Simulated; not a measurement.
The moscovium anion Mc- inside a hard spherical wall (all orbitals vanish at R), configuration held at [Rn] 5f14 6d10 7s2 7p4 and not refilled when levels cross. Method: scalar-relativistic Kohn-Sham, PBE, spin-polarised, spherical densities, finite nucleus; open shells are filled with parallel spins first (spin-orbit coupling, left out, can overturn this in heavy ions); Fermi nuclear charge, rms radius 6.1 fm (estimated from 0.836 A^(1/3) + 0.57 fm); computed with a radial shooting solver on a logarithmic mesh with Libxc functionals. Eigenvalues in eV for spin up, with the zero of energy where the potential of the charges vanishes at infinity; a dash marks a level that is unbound or too diffuse for the functional's potential to be trusted. A positive occupied level is held by the wall or, in an anion where self-interaction has pushed it up, behind a barrier. The pressure on the wall is -dE/dV.

R (bohr)  E (hartree)  kinetic (hartree)    e(6p)    e(6d)    e(7s)   e(7p)  e(7d, empty)  e(6f, empty)  pressure (GPa)
20        -50426.6075          68430.886  -80.051  -15.987  -12.986   0.471         2.624         3.146        0.000288
15        -50426.6070          68430.888  -79.947  -15.883  -12.880   0.560         3.551         4.551         0.00290
12        -50426.6049          68430.897  -79.756  -15.691  -12.692   0.712         4.552         6.190          0.0230
10        -50426.5992          68430.924  -79.406  -15.343  -12.360   0.985         5.668         8.015           0.122
8         -50426.5753          68431.028  -78.496  -14.446  -11.529   1.710         7.750        11.054           0.853
7         -50426.5390          68431.177  -77.560  -13.532  -10.707   2.508         9.674        13.448            2.57
6         -50426.4512          68431.523  -75.994  -12.021   -9.379   3.988        12.960        16.919            8.79
5         -50426.2130          68432.476  -73.225   -9.408   -7.098   7.027        19.241        22.324            36.8
3         -50421.6086          68451.890  -51.878   10.247   14.013  40.059        75.015        55.334            2150
2         -50391.2425          68566.596    3.327   72.821   108.09  176.33        253.83        147.11           47800

Timing: 10 timed runs behind this took 0.26 to 0.3 s of wall time each (median 0.29 s), on one thread (processor not recorded).
